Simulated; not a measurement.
`N[CH2][SbH][CH]=O`. Total charge 0; spin multiplicity 1. Sb: def2 effective core potential. All single points use the PBE0-D4/def2-TZVP geometry. It is one conformer, not always the lowest.

```xyz
11

N    -1.653    0.281   -0.320
C    -0.835   -0.807    0.171
Sb    0.947   -0.834   -1.073
C     1.655    1.053   -0.168
O     0.927    1.859    0.340
H    -1.261    1.169   -0.031
H    -2.599    0.222    0.036
H    -1.343   -1.760    0.015
H    -0.534   -0.743    1.224
H     1.946   -1.692    0.030
H     2.751    1.252   -0.224
```

(1) What is the dipole moment at ωB97M-V/def2-TZVPP? (Estimate.)

(2) And with PBE, r2SCAN, B3LYP? (An estimate is asked.)

(3) Give the Mulliken charges with ωB97M-V, r2SCAN, B3LYP in def2-TZVPP. (Estimate.)

Results:

(1) Computed: 1.41 D, with components (0.14, -1.33, 0.46) D in this frame, pointing from negative to positive charge.

(2) The program gave: PBE 1.18 D, r2SCAN 1.26 D, B3LYP 1.34 D.

(3) Computed: 
| atom | ωB97M-V | r2SCAN | B3LYP |
| --- | --- | --- | --- |
| N1 | -0.30 | -0.37 | -0.35 |
| C2 | -0.37 | -0.23 | -0.32 |
| Sb3 | 0.36 | 0.39 | 0.46 |
| C4 | 0.01 | 0.08 | -0.01 |
| O5 | -0.27 | -0.28 | -0.26 |
| H6 | 0.14 | 0.16 | 0.16 |
| H7 | 0.10 | 0.13 | 0.12 |
| H8 | 0.15 | 0.10 | 0.13 |
| H9 | 0.17 | 0.11 | 0.13 |
| H10 | -0.09 | -0.12 | -0.13 |
| H11 | 0.09 | 0.04 | 0.07 |

B3LYP here is the variant with VWN-RPA as its local correlation; programs differ in this.

Wall-clock times of runs on this molecule (11 atoms): PBE0-D4/def2-TZVPP single point, 3.4 s; wB97M-V/def2-TZVPP single point, 14 s; PBE0-D4/def2-TZVP relaxation, 58 s. They ran on 4 threads of Arm Neoverse V1. The hosts were shared, so the times are rough. The program was a development build.
